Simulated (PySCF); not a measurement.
Bonds (- single, = double, # triple, : aromatic): F1-C2, C2-C3, C3=C4, C4-C5, C5-C6, C6-Si7, Si7-Cl8, Si7-C2. C2 carries H9; C3 carries H10; C4 carries H11; C5 carries H12, H13; C6 carries H14, H15; Si7 carries H16. Stereochemistry as in F[C@@H]1C=CCC[Si@@H]1Cl. H13, H15 are cis to F1 on the ring; H12, H14 are trans to F1 on the ring.

- coordinates at the GFN2-xTB level
- shieldings: GIAO PBE0/pcSseg-1
- run in PySCF 2.14.0 with density-fitted response routines
- a single conformation, no solvent model, no relativistic terms

**Question.** List the cross peaks expected in HSQC, COSY and HMBC spectra.

**Answer.** 

HSQC (one-bond C–H):
```
        δH          δC
6.58 (H10)  141.1 (C3)
6.14 (H11)  134.3 (C4)
 5.20 (H9)   89.5 (C2)
2.50 (H13)   24.5 (C5)
1.62 (H12)   24.5 (C5)
1.17 (H14)   14.3 (C6)
0.74 (H15)   14.3 (C6)
```

COSY cross peaks (H two or three bonds apart, from the bond graph; peaks can be absent where the dihedral angle is near 90°):
```
        δH          δH
6.58 (H10)  6.14 (H11)
6.58 (H10)   5.20 (H9)
6.14 (H11)  2.50 (H13)
6.14 (H11)  1.62 (H12)
5.36 (H16)   5.20 (H9)
5.36 (H16)  1.17 (H14)
5.36 (H16)  0.74 (H15)
2.50 (H13)  1.62 (H12)
2.50 (H13)  1.17 (H14)
2.50 (H13)  0.74 (H15)
1.62 (H12)  1.17 (H14)
1.62 (H12)  0.74 (H15)
1.17 (H14)  0.74 (H15)
```

HMBC (two and three bonds, from the bond graph):
```
        δH                                           δC
6.58 (H10)             134.3 (C4), 89.5 (C2), 24.5 (C5)
6.14 (H11)  141.1 (C3), 89.5 (C2), 24.5 (C5), 14.3 (C6)
5.36 (H16)  141.1 (C3), 89.5 (C2), 24.5 (C5), 14.3 (C6)
 5.20 (H9)            141.1 (C3), 134.3 (C4), 14.3 (C6)
2.50 (H13)            141.1 (C3), 134.3 (C4), 14.3 (C6)
1.62 (H12)            141.1 (C3), 134.3 (C4), 14.3 (C6)
1.17 (H14)             134.3 (C4), 89.5 (C2), 24.5 (C5)
0.74 (H15)             134.3 (C4), 89.5 (C2), 24.5 (C5)
```

Chemical shifts δ = σref − σ; TMS for 1H, 13C, all at this level.

Short H···H contacts in this conformer between protons four or more bonds apart (candidates for NOE cross peaks, intensity ∝ r⁻⁶): H9···H12 2.63 Å.

Shifts are as computed. Against solution values, carbons near 30 ppm lie about +3 ppm off and those near 130 ppm about +5 ppm. Of 1309 compounds with measured shifts, 239 miss one by over three times the rms of a fit or turn the order of signals round; such compounds aren't used in these exercises.

Timing: the PBE0/pcSseg-1 NMR shielding run behind this (16 atoms in its input) took 83 s (wall time) on one thread of Intel Xeon at 2.5 GHz, with a peak memory of 0.85 GiB. The host was shared with other jobs.
